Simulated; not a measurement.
Species: Cf67+. Configuration: [Ar] 3d10 4s2 4p1 (the NIST ground configuration).

All-electron calculation, scalar-relativistic Kohn-Sham, SCAN, spin-unpolarised, spherical densities, finite nucleus; meta-GGA in the generalised Kohn-Sham scheme; Fermi nuclear charge, rms radius 5.84 fm (estimated from 0.836 A^(1/3) + 0.57 fm). Program: a radial shooting solver on a logarithmic mesh with Libxc functionals.

Energy parts (hartree):
| part | energy |
|---|---|
| total | -28860.5856 |
| kinetic | 35657.9501 |
| electron-nucleus | -68483.6726 |
| Hartree | 4322.5230 |
| exchange-correlation | -357.3861 |

Orbitals (lengths in bohr, moments of r in powers of bohr; <r^-3> diverges for s and p1/2):
orbital  occ.  eigenvalue (hartree)  <r^-3>      <r^2>  <1/r>
1s          2             -5145.646       -  0.0002179  138.0
2s          2             -1115.515       -   0.003212  32.68
2p          6             -934.8826   62810   0.002973  26.27
3s          2             -397.7780       -    0.01994  12.19
3p          6             -347.4419   16380    0.02164  10.43
3d         10             -309.6644    1721    0.01786  9.587
4s          2             -196.1768       -    0.07635  5.967
4p          1             -177.2404    5929    0.08473  5.312

The highest occupied level is 4p at -4823.0 eV. Summed over all electrons, <r^2> = 0.6104 bohr^2, which gives a Langevin (diamagnetic) susceptibility term of -0.483 x 10^-6 cm^3/mol. The electron density at the nucleus is 1.15e+07 e/bohr^3 (large components only).

Run time: the calculation behind this took 0.1 s of wall time on one thread (processor not recorded).
